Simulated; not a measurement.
`CB[SiH](F)F` + HBr → `F[SiH](F)Br` + `BC`  (cleavage of the Si–B bond)

Isolated molecules relaxed with PBE0-D4/def2-TZVP; ΔE leaves out vibrations. CBS: MP2 limit from def2 TZ/QZ plus the TZ coupled-cluster correction, frozen cores. This one scheme is used for every species. DFT in def2-TZVPP. B3LYP here is the variant with VWN-RPA as its local correlation; programs differ in this. For Br outer-core shells are correlated without core-valence functions, which leaves a few kJ/mol of doubt a bond. Scalar relativity is left out up to krypton. One conformer a species, not always the lowest.

Q: Is it downhill or uphill in electronic energy at CCSD(T)/CBS, and by how much? (An estimate is asked.)

A: the program gave: Downhill: ΔE = -122.4 kJ/mol.

Q: What do these levels give: PBE-D4, ωB97X-V, ωB97M-V, r2SCAN, B3LYP, HF/def2-TZVPP, MP2/def2-TZVPP, SCS-MP2/def2-TZVPP, CCSD/def2-TZVPP, MP2/def2-QZVPP, HF/CBS(def2), MP2/CBS(def2)? (Best estimate.)

A: The calculation gave: PBE-D4 -109.3, ωB97X-V -117.5, ωB97M-V -123.5, r2SCAN -122.6, B3LYP -117.4, HF/def2-TZVPP -131.5, MP2/def2-TZVPP -128.8, SCS-MP2/def2-TZVPP -125.8, CCSD/def2-TZVPP -118.2, MP2/def2-QZVPP -131.8, HF/CBS(def2) -132.4, MP2/CBS(def2) -133.5 kJ/mol.

Largest T1 diagnostic among the species: 0.012.

From PBE to PBE0 (25 % exact exchange), in def2-TZVPP and without D4, ΔE moves by −5.7 kJ/mol.

Wall-clock times of runs on species here (2 to 10 atoms): PBE0-D4/def2-TZVPP single point (4 runs), 0.5 to 4.6 s each on 2 to 4 threads; PBE0-D4/def2-TZVP vibrational analysis (3 runs), 3.5 to 79 s each on 2 threads. They ran on AMD EPYC 7R13 or Arm Neoverse V1 (where recorded). Some hosts were shared with other jobs. The program was a development build.
